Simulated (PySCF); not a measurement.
Bonds (- single, = double, # triple, : aromatic): Si1-S2 2.145 Å, S2-Ge3 2.251 Å, Ge3-Ge4 2.429 Å, Ge4-Si5 2.384 Å. Si1 carries H6, H7, H8; Ge3 carries H9, H10; Ge4 carries H11, H12; Si5 carries H13, H14, H15.

- GIAO CAM-B3LYP/pcSseg-1 shieldings
- geometry from PBE0-D3(BJ)/def2-SVP
- run in PySCF
- one averaged value for each set of equivalent atoms, non-relativistic, a single conformation, isolated molecule

δ = σ(ref) − σ, references computed at the same level: ¹H, ²⁹Si against TMS; CS2 for ³³S; GeMe4 for ⁷³Ge.

```
      atoms  nucleus  count  δ (ppm)
H13/H14/H15       ¹H      3     3.66
        Si1     ²⁹Si      1    -50.1
         S2      ³³S      1        ?
        Ge3     ⁷³Ge      1     -133
     H9/H10       ¹H      2        ?
        Si5     ²⁹Si      1   -100.6
    H11/H12       ¹H      2     3.64
        Ge4     ⁷³Ge      1        ?
   H6/H7/H8       ¹H      3     4.42
```

Task: Complete the table.

Result: 
- H9/H10: 4.81 ppm, hydrogen on a germanium bonded to Ge, S
- S2: -333 ppm, sulfur bonded to Ge, Si
- Ge4: -335 ppm, germanium bonded to Ge, Si, 2 H

Relativistic effects, spin–orbit coupling among them, are left out; they matter for Ge and for the light atoms bonded to it.

Timing: the CAM-B3LYP/pcSseg-1 NMR shielding run behind this (15 atoms in its input) took 48 s (wall time) on one thread (processor not recorded).
